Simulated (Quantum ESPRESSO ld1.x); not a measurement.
The run below uses ld1.x (Quantum ESPRESSO 7.5).

```
 &input
    atom='Md',
    iswitch=1,
    rel=2,
    dft='PW91',
    config='[Rn] 5f6 5f6.2 7s1',
    rel_dist='energy',
    verbosity='high',
    lsmall=.true.,
    prefix='ld1',
    max_out_wfc=37,
    file_charge='ld1.rho',
 /
```

Command: `OMP_NUM_THREADS=1 ld1.x < ld1.in > ld1.out`

Output (excerpt):

```
     Program LD1 v.7.5 starts

     --------------------------- All-electron run ----------------------------

     dirac relativistic calculation

     atomic number is101.00
     dft =PW91   lsd =0 sic =0 latt =0  beta=0.20 tr2=1.0E-14
     Exchange-correlation= PW91
                           (   1   4   2   2   0   0   0)
     mesh =2153 r(mesh) =  99.57185 a.u. xmin = -8.00 dx = 0.00800
     1 Ry =  13.60569312 eV, c = 137.03599908

     n l j   nl                  e(Ry)          e(Ha)          e(eV)
     Spin orbit split results
     1 0 0.5 1S 1( 2.00)  -10750.655159421   -5375.327579711-146270.1149702
     2 0 0.5 2S 1( 2.00)   -2083.705254979   -1041.852627490 -28350.2542580
     2 1 0.5 2P 1( 2.00)   -2013.703165053   -1006.851582526 -27397.8273045
     2 1 1.5 2P 1( 4.00)   -1560.109586084    -780.054793042 -21226.3722665
     3 0 0.5 3S 1( 2.00)    -541.864943708    -270.932471854  -7372.4481382
     3 1 0.5 3P 1( 2.00)    -510.329410699    -255.164705350  -6943.3853536
     3 1 1.5 3P 1( 4.00)    -403.257302489    -201.628651244  -5486.5951073
     4 0 0.5 4S 1( 2.00)    -146.086895014     -73.043447507  -1987.6134629
     4 1 0.5 4P 1( 2.00)    -131.554874092     -65.777437046  -1789.8952457
     4 1 1.5 4P 1( 4.00)    -102.355078137     -51.177539069  -1392.6117827
     3 2 1.5 3D 1( 4.00)    -355.797764212    -177.898882106  -4840.8751937
     3 2 2.5 3D 1( 6.00)    -335.439549217    -167.719774609  -4563.8875680
     5 0 0.5 5S 1( 2.00)     -34.672999875     -17.336499937   -471.7501960
     5 1 0.5 5P 1( 2.00)     -28.667222156     -14.333611078   -390.0374273
     5 1 1.5 5P 1( 4.00)     -21.034007210     -10.517003605   -286.1822472
     4 2 1.5 4D 1( 4.00)     -80.044205499     -40.022102749  -1089.0568963
     4 2 2.5 4D 1( 6.00)     -74.904326299     -37.452163149  -1019.1252772
     6 0 0.5 6S 1( 2.00)      -5.841483054      -2.920741527    -79.4774258
     5 2 1.5 5D 1( 4.00)     -12.402608573      -6.201304286   -168.7460862
     5 2 2.5 5D 1( 6.00)     -11.279330518      -5.639665259   -153.4631097
     4 3 2.5 4F 1( 6.00)     -45.502266585     -22.751133292   -619.0898756
     4 3 3.5 4F 1( 8.00)     -44.065963302     -22.032981651   -599.5479739
     6 1 0.5 6P 1( 2.00)      -4.038562251      -2.019281125    -54.9474386
     6 1 1.5 6P 1( 4.00)      -2.838840997      -1.419420499    -38.6243994
     5 3 2.5 5F 1( 6.00)      -1.808196534      -0.904098267    -24.6017671
     5 3 3.5 5F 1( 6.20)      -1.643995121      -0.821997561    -22.3676931
     7 0 0.5 7S 1( 1.00)      -1.184804373      -0.592402186    -16.1200847
     Averaged results
     1 0     1S 1( 2.00)  -10750.655159421   -5375.327579711-146270.1149702
     2 0     2S 1( 2.00)   -2083.705254979   -1041.852627490 -28350.2542580
     2 1     2P 1( 6.00)   -1711.307445740    -855.653722870 -23283.5239458
     3 0     3S 1( 2.00)    -541.864943708    -270.932471854  -7372.4481382
     3 1     3P 1( 6.00)    -438.948005226    -219.474002613  -5972.1918561
     4 0     4S 1( 2.00)    -146.086895014     -73.043447507  -1987.6134629
     4 1     4P 1( 6.00)    -112.088343455     -56.044171728  -1525.0396037
     3 2     3D 1(10.00)    -343.582835215    -171.791417608  -4674.6826183
     5 0     5S 1( 2.00)     -34.672999875     -17.336499937   -471.7501960
     5 1     5P 1( 6.00)     -23.578412192     -11.789206096   -320.8006406
     4 2     4D 1(10.00)     -76.960277979     -38.480138989  -1047.0979248
     6 0     6S 1( 2.00)      -5.841483054      -2.920741527    -79.4774258
     5 2     5D 1(10.00)     -11.728641740      -5.864320870   -159.5763003
     4 3     4F 1(14.00)     -44.681521852     -22.340760926   -607.9230746
     6 1     6P 1( 6.00)      -3.238748082      -1.619374041    -44.0654125
     5 3     5F 1(12.20)      -1.714367155      -0.857183578    -23.3251534
     7 0     7S 1( 1.00)      -1.184804373      -0.592402186    -16.1200847

     final scf error:  5.7E-15 reached in  36 iterations

     Etot =  -71719.988538 Ry,  -35859.994269 Ha, -975800.154831 eV

     Ekin =   93779.324814 Ry,   46889.662407 Ha, 1275932.714703 eV
     Encl = -190592.327710 Ry,  -95296.163855 Ha,-2593140.722424 eV
     Eh   =   26242.760334 Ry,   13121.380167 Ha,  357050.943806 eV
     Exc  =   -1149.745976 Ry,    -574.872988 Ha,  -15643.090917 eV

     normalization and overlap integrals

     s(1S/1S) =  1.000000  <r> =   0.0118  <r2> =    0.0002  r(max) =   0.0067
     LC norm =  0.84000045 + SC norm =  0.15999955 =  1.00000000
     s(2S/2S) =  1.000000  <r> =   0.0485  <r2> =    0.0029  r(max) =   0.0415
     LC norm =  0.96156199 + SC norm =  0.03843801 =  1.00000000
     s(2P/2P) =  1.000000  <r> =   0.0387  <r2> =    0.0019  r(max) =   0.0296
     LC norm =  0.96144390 + SC norm =  0.03855610 =  1.00000000
     s(2P/2P) =  1.000000  <r> =   0.0503  <r2> =    0.0031  r(max) =   0.0392
     LC norm =  0.96885127 + SC norm =  0.03114873 =  1.00000000
     s(3S/3S) =  1.000000  <r> =   0.1271  <r2> =    0.0187  r(max) =   0.1182
     LC norm =  0.98664757 + SC norm =  0.01335243 =  1.00000000
     s(3P/3P) =  1.000000  <r> =   0.1188  <r2> =    0.0166  r(max) =   0.1091
     LC norm =  0.98669760 + SC norm =  0.01330240 =  1.00000000
     s(3P/3P) =  1.000000  <r> =   0.1394  <r2> =    0.0226  r(max) =   0.1291
     LC norm =  0.98889155 + SC norm =  0.01110845 =  1.00000000
     s(4S/4S) =  1.000000  <r> =   0.2741  <r2> =    0.0850  r(max) =   0.2631
     LC norm =  0.99497899 + SC norm =  0.00502101 =  1.00000000
     s(4P/4P) =  1.000000  <r> =   0.2711  <r2> =    0.0839  r(max) =   0.2589
     LC norm =  0.99508939 + SC norm =  0.00491061 =  1.00000000
     s(4P/4P) =  1.000000  <r> =   0.3103  <r2> =    0.1094  r(max) =   0.2967
     LC norm =  0.99593242 + SC norm =  0.00406758 =  1.00000000
     s(3D/3D) =  1.000000  <r> =   0.1196  <r2> =    0.0168  r(max) =   0.0992
     LC norm =  0.98899301 + SC norm =  0.01100699 =  1.00000000
     s(3D/3D) =  1.000000  <r> =   0.1255  <r2> =    0.0184  r(max) =   0.1040
     LC norm =  0.98950226 + SC norm =  0.01049774 =  1.00000000
     s(5S/5S) =  1.000000  <r> =   0.5558  <r2> =    0.3456  r(max) =   0.5320
     LC norm =  0.99824148 + SC norm =  0.00175852 =  1.00000000
     s(5P/5P) =  1.000000  <r> =   0.5722  <r2> =    0.3681  r(max) =   0.5449
     LC norm =  0.99835083 + SC norm =  0.00164917 =  1.00000000
     s(5P/5P) =  1.000000  <r> =   0.6543  <r2> =    0.4808  r(max) =   0.6193
     LC norm =  0.99867370 + SC norm =  0.00132630 =  1.00000000
     s(4D/4D) =  1.000000  <r> =   0.3037  <r2> =    0.1063  r(max) =   0.2828
     LC norm =  0.99615149 + SC norm =  0.00384851 =  1.00000000
     s(4D/4D) =  1.000000  <r> =   0.3148  <r2> =    0.1139  r(max) =   0.2920
     LC norm =  0.99634248 + SC norm =  0.00365752 =  1.00000000
     s(6S/6S) =  1.000000  <r> =   1.2205  <r2> =    1.6654  r(max) =   1.1195
     LC norm =  0.99957083 + SC norm =  0.00042917 =  1.00000000
     s(5D/5D) =  1.000000  <r> =   0.7133  <r2> =    0.5780  r(max) =   0.6550
     LC norm =  0.99889635 + SC norm =  0.00110365 =  1.00000000
     s(5D/5D) =  1.000000  <r> =   0.7411  <r2> =    0.6241  r(max) =   0.6763
     LC norm =  0.99896691 + SC norm =  0.00103309 =  1.00000000
     s(4F/4F) =  1.000000  <r> =   0.2971  <r2> =    0.1025  r(max) =   0.2448
     LC norm =  0.99668647 + SC norm =  0.00331353 =  1.00000000
     s(4F/4F) =  1.000000  <r> =   0.3024  <r2> =    0.1060  r(max) =   0.2488
     LC norm =  0.99676543 + SC norm =  0.00323457 =  1.00000000
     s(6P/6P) =  1.000000  <r> =   1.3549  <r2> =    2.0659  r(max) =   1.2031
     LC norm =  0.99965536 + SC norm =  0.00034464 =  1.00000000
     s(6P/6P) =  1.000000  <r> =   1.6242  <r2> =    2.9730  r(max) =   1.4232
     LC norm =  0.99976344 + SC norm =  0.00023656 =  1.00000000
     s(5F/5F) =  1.000000  <r> =   1.0329  <r2> =    1.2994  r(max) =   0.7936
     LC norm =  0.99942918 + SC norm =  0.00057082 =  1.00000000
     s(5F/5F) =  1.000000  <r> =   1.0683  <r2> =    1.3977  r(max) =   0.8129
     LC norm =  0.99945960 + SC norm =  0.00054040 =  1.00000000
     s(7S/7S) =  1.000000  <r> =   3.1284  <r2> =   10.9372  r(max) =   2.7868
     LC norm =  0.99993621 + SC norm =  0.00006379 =  1.00000000

     LC charge = 98.24536273 + SC charge =  0.95463727 = 99.20000000

     ------------------------ End of All-electron run ------------------------
```

Run on one thread of a shared host, so times are rough (Intel(R) Xeon(R) Processor @ 2.60GHz): 0.67 s of CPU time, 2 s wall, 36 iterations on 2153 mesh points.
